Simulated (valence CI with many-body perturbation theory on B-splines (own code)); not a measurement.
# E1 transitions of Fr LXXIII

Level of theory: relativistic CI+MBPT: five valence electrons over a frozen Dirac-Fock core [Ne], radial functions for each j: 9 s, 9 p, 8 d, 6 f, 3 g, 1 h, with the one-electron correlation potential Σ1 (screened to all orders), the two-electron term Σ2, the three-electron term Σ3, Breit, model QED; selected single and double excitations, second order for the rest (own B-spline code, finite nucleus).

No measured spectrum was set against this ion. As an estimate, large intervals hold to a few tenths of a per cent, small ones and those within an open d or f shell to about a per cent. Among the levels kept, up to 620 cm⁻¹ of a level comes from second order outside the variational space, and about a tenth of that is noise between levels of different J, which matters for small intervals.

Lines 1 to 50 of 209 in falling wavelength, among levels below 117.39 Ry, chosen from the strongest by gf and those to the six lowest levels. Wavelengths and rates use the calculated energies. Electric multipoles are in the length gauge, E1 and E2 with the static RPA response of the core. Weak lines are less certain than strong ones. Lines between different terms over intervals too small for the method are left out, as are lines whose strength nearly cancels. The highest levels of a list are the least certain.

Levels are named by their leading jj configuration (3d3/2^4 stands for four electrons in 3d with j = 3/2), which in mixed levels can hold well under half, so a name can repeat and another be missing. Letters in brackets count levels of one name in rising energy.

```tsv
λ vac (nm)	Upper	Lower	A (s⁻¹)	S (a.u.) with core polarisation	S without
7.895	(3s 3p1/2^2 3p3/2 3d3/2) J=5/2 [a]	(3s^2 3p1/2 3p3/2 3d3/2) J=3/2 [b]	2.85e+09	4.15e-03	4.21e-03
7.201	(3s 3p1/2^2 3d3/2^2) J=5/2	(3s^2 3p1/2 3d3/2^2) J=3/2	1.05e+10	1.16e-02	1.18e-02
6.555	(3s 3p1/2^2 3p3/2 3d3/2) J=7/2	(3s^2 3p1/2 3p3/2 3d3/2) J=5/2 [b]	1.35e+10	1.50e-02	1.52e-02
6.465	(3s 3p1/2^2 3p3/2 3d3/2) J=3/2 [b]	(3s^2 3p1/2 3p3/2 3d3/2) J=3/2 [b]	7.15e+09	3.81e-03	3.86e-03
6.363	(3s 3p1/2^2 3p3/2 3d3/2) J=3/2 [b]	(3s^2 3p1/2 3p3/2 3d3/2) J=1/2 [b]	4.22e+09	2.14e-03	2.17e-03
5.859	(3s 3p1/2^2 3p3/2 3d5/2) J=7/2 [a]	(3s^2 3p1/2 3p3/2 3d5/2) J=7/2 [b]	1.20e+10	9.53e-03	9.66e-03
5.844	(3s 3p1/2^2 3p3/2 3d5/2) J=9/2	(3s^2 3p1/2 3p3/2 3d5/2) J=9/2	1.85e+10	1.82e-02	1.84e-02
5.841	(3s 3p1/2^2 3p3/2 3d3/2) J=1/2 [b]	(3s^2 3p1/2 3p3/2 3d3/2) J=1/2 [b]	1.64e+10	3.23e-03	3.28e-03
5.810	(3s 3p1/2^2 3p3/2 3d3/2) J=5/2 [a]	(3s^2 3p1/2 3p3/2 3d3/2) J=7/2	3.98e+09	2.31e-03	2.34e-03
5.780	(3s 3p1/2^2 3p3/2^2) J=5/2	(3s^2 3p1/2 3p3/2^2) J=5/2	1.64e+10	9.40e-03	9.53e-03
5.759	(3s 3p1/2^2 3p3/2 3d5/2) J=7/2 [a]	(3s^2 3p1/2 3p3/2 3d5/2) J=5/2 [b]	1.81e+10	1.36e-02	1.38e-02
5.727	(3s 3p1/2^2 3d3/2^2) J=3/2	(3s^2 3p1/2 3d3/2^2) J=5/2	1.61e+10	5.99e-03	6.07e-03
5.649	(3s 3p1/2^2 3p3/2 3d3/2) J=5/2 [b]	(3s^2 3p1/2 3p3/2 3d3/2) J=5/2 [b]	6.11e+09	3.26e-03	3.30e-03
5.525	(3s 3p1/2^2 3p3/2 3d3/2) J=3/2 [a]	(3s^2 3p1/2 3p3/2 3d3/2) J=3/2 [a]	1.27e+10	4.22e-03	4.28e-03
5.455	(3s 3p1/2^2 3p3/2 3d3/2) J=7/2	(3s^2 3p1/2 3p3/2 3d3/2) J=7/2	2.58e+10	1.65e-02	1.68e-02
5.450	(3s 3p1/2^2 3p3/2 3d5/2) J=9/2	(3s^2 3p1/2 3p3/2 3d5/2) J=7/2 [a]	4.21e+10	3.37e-02	3.41e-02
5.443	(3s 3p1/2^2 3p3/2^2) J=3/2	(3s^2 3p1/2 3p3/2^2) J=1/2	1.92e+07	6.11e-06	6.19e-06
5.442	(3s 3p1/2^2 3p3/2 3d3/2) J=1/2 [a]	(3s^2 3p1/2 3p3/2 3d3/2) J=3/2 [a]	1.95e+10	3.11e-03	3.15e-03
5.435	(3s 3p1/2^2 3p3/2 3d3/2) J=5/2 [a]	(3s^2 3p1/2 3p3/2 3d3/2) J=5/2 [a]	2.52e+10	1.20e-02	1.22e-02
5.434	(3s 3p1/2^2 3p3/2 3d5/2) J=5/2 [a]	(3s^2 3p1/2 3p3/2 3d5/2) J=5/2 [a]	2.68e+10	1.27e-02	1.29e-02
5.431	(3s 3p1/2^2 3p3/2^2) J=5/2	(3s^2 3p1/2 3p3/2^2) J=3/2	2.69e+10	1.28e-02	1.30e-02
5.411	(3s 3p1/2^2 3p3/2 3d3/2) J=1/2 [a]	(3s^2 3p1/2 3p3/2 3d3/2) J=1/2 [a]	2.60e+10	4.07e-03	4.13e-03
5.408	(3s 3p1/2^2 3d3/2^2) J=5/2	(3s^2 3p1/2 3d3/2^2) J=5/2	2.90e+10	1.36e-02	1.38e-02
5.380	(3s 3p1/2^2 3p3/2 3d3/2) J=3/2 [a]	(3s^2 3p1/2 3p3/2 3d3/2) J=5/2 [a]	2.18e+10	6.72e-03	6.81e-03
5.374	(3s 3p1/2^2 3p3/2 3d5/2) J=7/2 [b]	(3s^2 3p1/2 3p3/2 3d5/2) J=7/2 [b]	7.07e+09	4.33e-03	4.39e-03
5.337	(3s 3p1/2^2 3p3/2 3d5/2) J=5/2 [a]	(3s^2 3p1/2 3p3/2 3d5/2) J=3/2 [a]	3.82e+10	1.72e-02	1.74e-02
5.310	(3s 3p1/2^2 3p3/2^2) J=1/2	(3s^2 3p1/2 3p3/2^2) J=1/2	5.39e+10	7.97e-03	8.08e-03
5.309	(3s 3p1/2^2 3p3/2 3d5/2) J=1/2	(3s^2 3p1/2 3p3/2 3d5/2) J=3/2 [b]	5.01e+10	7.40e-03	7.50e-03
5.307	(3s^2 3p1/2 3d3/2^2) J=5/2	(3s^2 3p1/2 3p3/2 3d3/2) J=3/2 [b]	5.46e+09	2.41e-03	2.44e-03
5.290	(3s 3p1/2^2 3p3/2 3d5/2) J=7/2 [b]	(3s^2 3p1/2 3p3/2 3d5/2) J=5/2 [b]	1.60e+10	9.32e-03	9.44e-03
5.256	(3s 3p1/2^2 3p3/2 3d5/2) J=3/2 [b]	(3s^2 3p1/2 3p3/2 3d5/2) J=1/2	3.42e+10	9.79e-03	9.92e-03
5.168	(3s 3p1/2^2 3p3/2 3d5/2) J=3/2 [b]	(3s^2 3p1/2 3p3/2 3d5/2) J=3/2 [b]	4.41e+10	1.20e-02	1.22e-02
5.137	(3s 3p1/2^2 3p3/2 3d5/2) J=3/2 [a]	(3s^2 3p1/2 3p3/2 3d5/2) J=5/2 [a]	4.70e+10	1.26e-02	1.28e-02
5.124	(3s 3p1/2^2 3p3/2 3d3/2) J=7/2	(3s^2 3p1/2 3p3/2 3d3/2) J=5/2 [a]	6.80e+09	3.61e-03	3.66e-03
5.121	(3s 3p1/2^2 3p3/2 3d5/2) J=7/2 [a]	(3s^2 3p1/2 3p3/2 3d5/2) J=9/2	1.46e+10	7.74e-03	7.85e-03
5.050	(3s 3p1/2^2 3p3/2 3d5/2) J=3/2 [a]	(3s^2 3p1/2 3p3/2 3d5/2) J=3/2 [a]	1.35e+10	3.44e-03	3.49e-03
5.032	(3s 3p1/2^2 3p3/2 3d3/2) J=5/2 [a]	(3s 3p1/2^2 3p3/2^2) J=3/2	1.93e+10	7.30e-03	7.40e-03
5.031	(3s 3p1/2^2 3p3/2 3d3/2) J=1/2 [a]	(3s 3p1/2^2 3p3/2^2) J=1/2	1.35e+10	1.70e-03	1.72e-03
5.020	(3s 3p1/2^2 3p3/2^2) J=3/2	(3s^2 3p1/2 3p3/2^2) J=5/2	4.44e+10	1.11e-02	1.12e-02
5.016	(3s 3p1/2^2 3p3/2 3d5/2) J=5/2 [b]	(3s^2 3p1/2 3p3/2 3d5/2) J=7/2 [b]	5.06e+10	1.89e-02	1.92e-02
4.985	(3s 3p1/2^2 3p3/2 3d3/2) J=3/2 [a]	(3s 3p1/2^2 3p3/2^2) J=3/2	1.21e+10	2.96e-03	3.00e-03
4.982	(3s 3p1/2^2 3d3/2^2) J=3/2	(3s 3p1/2^2 3p3/2 3d3/2) J=5/2 [b]	6.03e+10	1.47e-02	1.49e-02
4.944	(3s^2 3p1/2 3p3/2 3d3/2) J=1/2 [a]	(3s^2 3p1/2 3p3/2^2) J=1/2	9.36e+09	1.12e-03	1.13e-03
4.943	(3s 3p1/2^2 3p3/2 3d5/2) J=5/2 [b]	(3s^2 3p1/2 3p3/2 3d5/2) J=5/2 [b]	2.61e+10	9.34e-03	9.46e-03
4.923	(3s^2 3p1/2 3d3/2^2) J=5/2	(3s^2 3p1/2 3p3/2 3d3/2) J=5/2 [b]	1.96e+10	6.91e-03	7.00e-03
4.918	(3s^2 3p1/2 3p3/2 3d3/2) J=3/2 [a]	(3s^2 3p1/2 3p3/2^2) J=1/2	4.57e+09	1.07e-03	1.09e-03
4.828	(3s 3p1/2^2 3p3/2 3d3/2) J=3/2 [b]	(3s^2 3p1/2 3p3/2 3d3/2) J=3/2 [a]	1.92e+10	4.27e-03	4.33e-03
4.819	(3s^2 3p1/2 3d3/2 3d5/2) J=7/2 [a]	(3s^2 3p1/2 3p3/2 3d5/2) J=7/2 [b]	1.01e+10	4.44e-03	4.49e-03
4.816	(3s 3p1/2^2 3p3/2 3d5/2) J=7/2 [a]	(3s^2 3p1/2 3p3/2 3d5/2) J=7/2 [a]	7.08e+09	3.12e-03	3.17e-03
4.813	(3s 3p1/2^2 3p3/2 3d3/2) J=5/2 [b]	(3s^2 3p1/2 3p3/2 3d3/2) J=7/2	7.11e+10	2.35e-02	2.38e-02
```

The calculation behind this needed 2.7 min on one thread of Arm Neoverse V2. The host was shared, so the time is rough.
